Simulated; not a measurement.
Someone proposes this structure and relaxes it. SbH3, start shape: trigonal planar.

```xyz
4

Sb     0.0000     0.0000     0.0000
H      1.7950     0.0000     0.0000
H     -0.8975     1.5545     0.0000
H     -0.8975    -1.5545     0.0000
```
Charge 0, spin multiplicity 1.

**Question.** What does the optimisation end at, by frozen-core MP2/def2-TZVP with def2 ECPs, restricted?

**Answer.** After 3 energy evaluations the energy has fallen by 14.4 kcal/mol and the intended bonds are there, in a shape that is trigonal planar. The end point (D3h): first-order saddle, 1067i cm⁻¹. The lowest imaginary mode moves mainly H2, H3, H4. The symmetry of the start probably held the run here.
Followed downhill from there, the structure relaxes by a further 43.6 kcal/mol and now the bonds are those of the previous point, in a shape that is pyramidal, angles summing to 275° (now against before: H–Sb 1.69 against 1.63 Å; sorted bond angles differing by up to 28°). The end point (C3v): minimum.

Final distances Sb1–H2 1.687 Å, Sb1–H3 1.687 Å, Sb1–H4 1.687 Å; angles at Sb1 92, 92, 92°.

Bonds are judged by distance (1.2 times the sum of covalent radii, 1.32 for bridging hydrogen, 1.5 where pieces are held stiffly; atoms across a flat four-ring of two O, N, S or halogen bridges, and doubly bridged s-block atoms, are not joined).
